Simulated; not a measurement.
Pb4+, configuration [Kr] 4d10 4f14 5s1.75 5p6 5d10 6p0.25 (fractional occupations, a model configuration).

All-electron calculation, scalar-relativistic Kohn-Sham, PBE, spin-unpolarised, spherical densities, point nucleus. Program: a radial shooting solver on a logarithmic mesh with Libxc functionals.

Energy parts (hartree):
total: -20877.0282
kinetic: 23605.5083
electron-nucleus: -52008.3969
Hartree: 7910.9406
exchange-correlation: -385.0803

Orbitals (lengths in bohr, moments of r in powers of bohr; <r^-3> diverges for s and p1/2):
\begin{tabular}{lrrrrrr}
orbital & occ. & eigenvalue (hartree) & <r^2> & <1/r> & <r^-3> & <r> \\ \hline
1s & 2 & -3240.690 & 0.0003570 & 101.5 & - & 0.01604 \\
2s & 2 & -580.9643 & 0.005417 & 23.82 & - & 0.06758 \\
2p & 6 & -498.4587 & 0.004618 & 20.91 & 29570 & 0.06144 \\
3s & 2 & -140.7012 & 0.03484 & 8.824 & - & 0.1745 \\
3p & 6 & -117.0498 & 0.03612 & 7.979 & 6860 & 0.1765 \\
3d & 10 & -92.95607 & 0.02993 & 7.488 & 832.6 & 0.1599 \\
4s & 2 & -33.11592 & 0.1665 & 3.800 & - & 0.3842 \\
4p & 6 & -25.36625 & 0.1909 & 3.414 & 1687 & 0.4099 \\
4d & 10 & -16.40401 & 0.2142 & 3.070 & 181.1 & 0.4309 \\
4f & 14 & -6.50908 & 0.2461 & 2.677 & 36.75 & 0.4534 \\
5s & 1.75 & -6.89886 & 0.8122 & 1.601 & - & 0.8516 \\
5p & 6 & -4.74521 & 1.063 & 1.372 & 316.3 & 0.9716 \\
5d & 10 & -2.32617 & 1.790 & 1.044 & 22.75 & 1.249 \\
5f & 0 & -0.69534 & 9.783 & 0.4257 & 0.6002 & 2.902 \\
6s & 0 & -1.79485 & 4.506 & 0.6390 & - & 2.011 \\
6p & 0.25 & -1.32972 & 6.532 & 0.5239 & 46.67 & 2.422 \\
6d & 0 & -0.82751 & 12.23 & 0.3844 & 3.288 & 3.311 \\
\end{tabular}

The highest occupied level is 6p at -36.184 eV. The configuration is held as typed, so some empty levels lie below it. The density falls to 0.001 e/bohr^3 at r = 3.17 bohr. Summed over all electrons, <r^2> = 35.02 bohr^2, which gives a Langevin (diamagnetic) susceptibility term of -27.7 x 10^-6 cm^3/mol.

Time and hardware: the run behind this took 0.19 s (wall time) on one thread (processor not recorded).
